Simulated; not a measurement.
Values are calculated unless marked as measured or tabulated.
The radon ion Rn2+, configuration [Xe] 4f14 5d10 6p6 (not the ground configuration).

Level of theory: scalar-relativistic Kohn-Sham, BLYP, spin-unpolarised, spherical densities, finite nucleus; Fermi nuclear charge, rms radius 5.6915 fm (a radial shooting solver on a logarithmic mesh with Libxc functionals).

Energy parts (eV):
| part | energy |
|---|---|
| total | -640724.34 |
| kinetic | 734190.99 |
| electron-nucleus | -1605096.59 |
| Hartree | 241602.97 |
| exchange-correlation | -11421.71 |

Orbitals (lengths in bohr, moments of r in powers of bohr; r(max) is where P^2 peaks):
| orbital | occ. | eigenvalue (eV) | <r> | r(max) | <r^2> | <1/r> |
|---|---|---|---|---|---|---|
| 1s | 2 | -98584.17 | 0.01504 | 0.009128 | 0.0003153 | 109.2 |
| 2s | 2 | -17973.16 | 0.06326 | 0.05343 | 0.004753 | 25.70 |
| 2p | 6 | -15251.41 | 0.05799 | 0.04490 | 0.004118 | 22.18 |
| 3s | 2 | -4425.555 | 0.1632 | 0.1508 | 0.03048 | 9.515 |
| 3p | 6 | -3655.556 | 0.1660 | 0.1519 | 0.03196 | 8.506 |
| 3d | 10 | -2915.864 | 0.1506 | 0.1239 | 0.02651 | 7.949 |
| 4s | 2 | -1072.478 | 0.3567 | 0.3375 | 0.1435 | 4.123 |
| 4p | 6 | -820.2476 | 0.3817 | 0.3576 | 0.1654 | 3.680 |
| 4d | 10 | -542.6021 | 0.3988 | 0.3621 | 0.1832 | 3.318 |
| 4f | 14 | -239.9731 | 0.4071 | 0.3206 | 0.1962 | 2.951 |
| 5s | 2 | -224.5976 | 0.7683 | 0.7195 | 0.6602 | 1.792 |
| 5p | 6 | -150.8092 | 0.8692 | 0.8002 | 0.8491 | 1.546 |
| 5d | 10 | -68.9492 | 1.068 | 0.9332 | 1.302 | 1.230 |
| 6p | 6 | -26.2423 | 2.205 | 1.952 | 5.460 | 0.5787 |

The highest occupied level is 6p at -26.242 eV. The electron density at the nucleus is 4.095e+06 e/bohr^3 (large components only).

Timing: the calculation behind this took 0.11 s of wall time on one thread (processor not recorded).
